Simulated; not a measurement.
One composition, many first guesses: [NH4]+. Multiplicity 1 throughout.

The numbers are results of frozen-core CCSD(T)/def2-TZVP, restricted, not measurements.

|  | start | first stationary point | final structure | point group | ΔE (kcal/mol) |
|---|---|---|---|---|---|
| A | tetrahedral | minimum | same bonds, tetrahedral | Td | 0.0 |
| B | trigonal monopyramidal | minimum | same bonds, tetrahedral | Td | 0.0 |
| C | seesaw | minimum | same bonds, tetrahedral | Td | 0.0 |
| D | square pyramidal with the centre at the apex | first-order saddle (C4v; square pyramidal with the centre at the apex; against the end: H–N 1.07 against 1.03 Å; sorted bond angles differing by up to 31°) | same bonds, tetrahedral | Td | 0.0 |
| E | square planar | saddle of order 4 (D4h; square planar; against the end: sorted bond angles differing by up to 71°) | same bonds, tetrahedral | Td | 0.0 |

A symmetric start tends to keep its symmetry and may stop on a saddle point; such points were followed down their imaginary modes. ΔE is the electronic energy of the final structure above the lowest one found. Bonds are judged by distance (1.2 times the sum of covalent radii, 1.32 for bridging hydrogen, 1.5 where pieces are held stiffly; atoms across a flat four-ring of two O, N, S or halogen bridges, and doubly bridged s-block atoms, are not joined). An optimiser finds the nearest stationary point, so a lower structure may exist.
